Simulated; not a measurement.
Spin states of [AlH2]+ ([AlH2+]). Each multiplicity (1, 3) was relaxed separately, from its own PBE0/def2-TZVP geometry; that of the singlet:

```xyz
3

Al     0.0002     0.0000    -0.0005
H      0.2450    -1.5318     0.0863
H     -0.2452     1.5318    -0.0859
```

Charge 1. Energies are electronic, without zero-point terms. Only these multiplicities were tried. The multiplicity alone is fixed; the spatial state is the one that the search reached.

### Question
What spin state does frozen-core CCSD(T)/def2-TZVP (unrestricted) prefer here?

### Answer
Singlet < triplet. The singlet lies lowest; the triplet follows 69.4 kcal/mol above it.

```csv
state,ΔE (kcal/mol),<S²> of the reference,point group,bonding,Hessian
singlet,0.0,0.00,D∞h,"same bonds, linear",minimum
triplet,69.4,2.04,C2v,"same bonds, bent, 64°, with the ligands H···H only 1.84 Å apart",minimum
```

- singlet: distances Al1–H2 1.550 Å, Al1–H3 1.550 Å; angles at Al1 180°.
- triplet: distances Al1–H2 1.724 Å, Al1–H3 1.724 Å; angles at Al1 64°.
